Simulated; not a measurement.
Born–Oppenheimer molecular dynamics of C2H7AlO (11 atoms, charge 0, multiplicity 1). It starts from a rough guess of a transition structure, not a stationary point.

Computed with an electronic-structure code, UKS CAM-B3LYP-D4/STO-3G.

- ensemble: NVE (velocity Verlet)
- time step: 0.5 fs
- steps asked: 150
- starting velocities drawn for: 300 K
- seed: 38037

First frame:

```xyz
11
Properties=species:S:1:pos:R:3
Al -0.103 -0.293 -0.020
H 0.833 0.438 -1.628
O -0.895 1.071 0.498
C -0.204 1.994 -0.288
H 0.515 1.302 -1.260
C 0.062 -2.156 0.667
H -0.921 2.684 -0.739
H 0.491 2.564 0.340
H 0.709 -2.784 0.054
H -0.926 -2.623 0.682
H 0.439 -2.196 1.694
```

Task: How far do the bonds stretch over the last three quarters of this one trajectory? (Pairs bonded in most of those frames.)

Result: 
```
  bond  mean (Å)  spread (Å)  shortest  longest
Al1–H2     1.622       0.258      1.21     1.96
Al1–O3     1.686       0.062      1.58     1.80
Al1–C6     1.937       0.131      1.75     2.14
 O3–C4     1.439       0.056      1.34     1.57
 C4–H5     1.174       0.136      0.94     1.38
 C4–H7     1.123       0.058      1.03     1.21
 C4–H8     1.121       0.064      1.01     1.23
 C6–H9     1.097       0.008      1.08     1.11
C6–H10     1.098       0.014      1.07     1.12
C6–H11     1.095       0.006      1.08     1.11
```

Pairs bonded in part of these frames only: Al1–H2 79 %, C4–H5 88 %.

Mean temperature of the second half: 1919 K. The conserved energy stayed within 2.8 meV per atom of its start (net change -0.17 meV per atom), so the integration is sound. The kinetic energy rose, since the run started high on the potential surface and went downhill. A run of 0.075 ps of so small a system gives no equilibrium averages. The orbitals were unrestricted but ended closed-shell. Limits of this set-up: minimal basis.

Time of the run: 7.4 min on 1 thread of Arm Neoverse V1 (shared host), peak memory 0.13 GiB.
